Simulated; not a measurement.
Reactions of C3H7BFN (`C=CB(N)CF`).

Isolated molecules relaxed with PBE0-D4/def2-TZVP; ΔE leaves out vibrations. CCSD(T)/CBS adds triple-zeta CCSD(T) − MP2 to the extrapolated MP2 energy (def2 sets, frozen cores). This one scheme is used for every species, atoms too. Double bonds are as drawn, so ΔE can hold a change between cis and trans. Functionals use def2-TZVPP. Open shells (•) are unrestricted, without spin–orbit coupling. Spin–orbit coupling would lower the free atoms: a little for B, C, F. Each species was taken in one conformer, which may not be the lowest.

| reaction | MP2/CBS(def2) (eV) | PBE-D4 (eV) |
| --- | --- | --- |
| `C=CB(N)CF` → `BN/C(C)=C\F` | 0.54 | 0.42 |
| `C=CB(N)CF` → `C/C(BN)=C\F` | -0.21 | -0.26 |
| `C=CB(N)CF` + `CCCCC` → `C=CCCCCC` + `NBCF` | 0.24 | 0.28 |
| `C=CB(N)CF` + H₂O → `NB(O)CF` + `C=C` | -1.06 | -1.06 |
| `C=CB(N)CF` + `BN[SiH3]` → `BN([SiH3])C=C` + `NBCF` | 0.39 | 0.33 |
| `C=CB(N)CF` → B• + 3 C• + F• + 7 H• + N• | 55.57 | 56.24 |
| `C=CB(N)CF` → `BC(=C)NCF` | 1.96 | 1.84 |

**Question.** Give the CCSD(T)/CBS values in the same order. (Estimate.)

**Answer.** The calculation gave: 0.56, -0.16, 0.27, -1.09, 0.41, 54.55, 1.97 eV.

Largest T1 diagnostic: 0.014, for B•.

Wall-clock times of runs on species here: CCSD(T)/def2-TZVPP single point (12 runs), 0.3 s to 6.3 min each. They ran on 2 to 4 threads of various AMD EPYC and Arm Neoverse processors (where recorded), plus one NVIDIA H100 GPU for 3 of the runs. Some shared hosts and GPUs; development build.
